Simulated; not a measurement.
Results of a calculation; reference values are marked as such.
Species: U78+. Configuration: [Ne] 3s1.75 3p2 4f0.25 (fractional occupations, a model configuration). Level of theory: scalar-relativistic Kohn-Sham, XLYP, spin-unpolarised, spherical densities, finite nucleus; Fermi nuclear charge, rms radius 5.8571 fm (a radial shooting solver on a logarithmic mesh with Libxc functionals).

Unscreened Slater integrals over Kohn-Sham orbitals (eV).

\begin{tabular}{lr}
integral & value \\ \hline
F0(4f,4f) & 110.79 \\
F2(4f,4f) & 61.603 \\
F4(4f,4f) & 41.027 \\
F6(4f,4f) & 30.306 \\
F0(4f,3p) & 129.28 \\
F2(4f,3p) & 59.104 \\
G2(4f,3p) & 49.982 \\
G4(4f,3p) & 33.886 \\
F0(4f,3s) & 129.74 \\
G3(4f,3s) & 40.127 \\
F0(4f,2p) & 138.21 \\
F2(4f,2p) & 17.166 \\
G2(4f,2p) & 4.2220 \\
G4(4f,2p) & 2.7377 \\
F0(3p,3p) & 176.02 \\
F2(3p,3p) & 87.371 \\
F0(3p,3s) & 176.29 \\
G1(3p,3s) & 114.40 \\
F0(3p,2p) & 233.05 \\
F2(3p,2p) & 61.000 \\
G0(3p,2p) & 24.778 \\
G2(3p,2p) & 27.484 \\
F0(3s,3s) & 177.01 \\
F0(3s,2p) & 230.69 \\
G1(3s,2p) & 24.883 \\
F0(2p,2p) & 471.17 \\
F2(2p,2p) & 221.51 \\
\end{tabular}

Derived for the open shells (J is the average intra-shell exchange parameter used in DFT+U). 3p: J = F2/5 = 17.47 eV. 4f: F4/F2 = 0.666, F6/F2 = 0.492, J = (286 F2 + 195 F4 + 250 F6)/6435 = 5.159 eV.

Time and hardware: the run behind this took 0.1 s of wall time on one thread of Arm Neoverse N1. The host was shared, so the time is rough.
